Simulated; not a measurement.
Computed with an electronic-structure code on PBE0-D4/def2-TZVP structures; ΔE is electronic, products minus reactants. CCSD(T)/CBS adds triple-zeta CCSD(T) − MP2 to the extrapolated MP2 energy (def2 sets, frozen cores). DFT in def2-TZVPP. For Ga, Se outer-core shells are correlated without core-valence functions, which leaves a few kJ/mol of doubt a bond. Scalar relativity is left out up to krypton. Each species was taken in one conformer, which may not be the lowest.

Consider the ligand exchange at a Ga–Se bond: `C[Se][GaH][F]` + silanol → `[F][GaH][O][SiH3]` + `C[SeH]`.

CCSD(T)/CBS gives +29.5 kJ/mol.

Question: Another level gave +22.6 kJ/mol. Which?
A. CCSD(T)/def2-TZVPP
B. ωB97M-V/def2-TZVPP
C. r2SCANh-D4/def2-TZVPP
D. PBE0-D4/def2-TZVPP

Answer: A. CCSD(T)/def2-TZVPP 22.6, ωB97M-V 28.5, PBE0-D4 37.2, r2SCANh-D4 32.6 kJ/mol.

Largest T1 diagnostic among the species: 0.014.

At CCSD(T), def2-SVP lies −19.3 kJ/mol from the extrapolated value and def2-TZVPP −7.0 kJ/mol. In def2-TZVPP, CCSD(T) changes the Hartree–Fock value by +7.7 kJ/mol (the triples alone add +2.1 kJ/mol) and MP2 changes it by +9.5 kJ/mol. From BLYP to BHLYP (50 % exact exchange), in def2-TZVPP and without D4, ΔE moves by −4.0 kJ/mol.

CCSD(T)/CBS has its own doubt, a few kJ/mol and more with outer-core shells, so smaller differences from it don't rank the levels.

Wall times of runs on species here (6 to 8 atoms): PBE0-D4/def2-TZVPP single point (4 runs), 1 to 3.8 s each on 2 to 4 threads; PBE0-D4/def2-TZVP vibrational analysis (4 runs), 22 s to 2.2 min each on 2 to 4 threads, plus one NVIDIA H100 GPU for one of the runs. The processor was AMD EPYC 7R13 (where recorded). Some hosts and some GPUs were shared with other jobs. The program was a development build.
